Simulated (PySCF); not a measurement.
# 19F chemical shifts

Calculated, not measured (PySCF 2.14): geometry from GFN2-xTB, NMR shieldings at PBE0/pcSseg-1/GIAO. No solvent, single conformer, rapidly exchanging positions averaged, non-relativistic.

Shieldings were converted by a linear fit to measured shifts: 19F: δ = 146.13 − 0.903σ +14.6 on sp3 carbon (rms 6.0 ppm, 223 shifts, 7.0 ppm with the 5 outliers that the fit left out vs CFCl3, solution or neat liquid). A few per cent of atoms miss by over 2 rms, more outside the fitted compound classes.

Q: Give the 19F shifts of `C#C/C(=C\[SiH3])C(F)(F)F`.

A: 
```csv
compound,environment,δ (ppm)
C#C/C(=C\[SiH3])C(F)(F)F,fluorine of a CF3 group (×3),-67.4
```

Q: Order these by 19F shift, lowest first.
A. FC(F)(F)C1=C[SiH2]C=C1
B. C[C@]12[C@@H]3C[C@@]1(F)C[C@@H]32
C. C#C[Si]1(C(F)(F)F)CC1

A: B (-154.9 ppm, fluorine on an sp3 carbon), A (-68.2 ppm, fluorine of a CF3 group), C (-54.7 ppm, fluorine of a CF3 group).

Cost: 4 timed runs behind this (PBE0/pcSseg-1 NMR shielding; inputs of 14 to 17 atoms) took 21 s to 1.8 min of wall time each, on one thread of AMD EPYC or Intel Xeon at 2.5 GHz (where recorded). Some hosts were shared, so the times are rough.
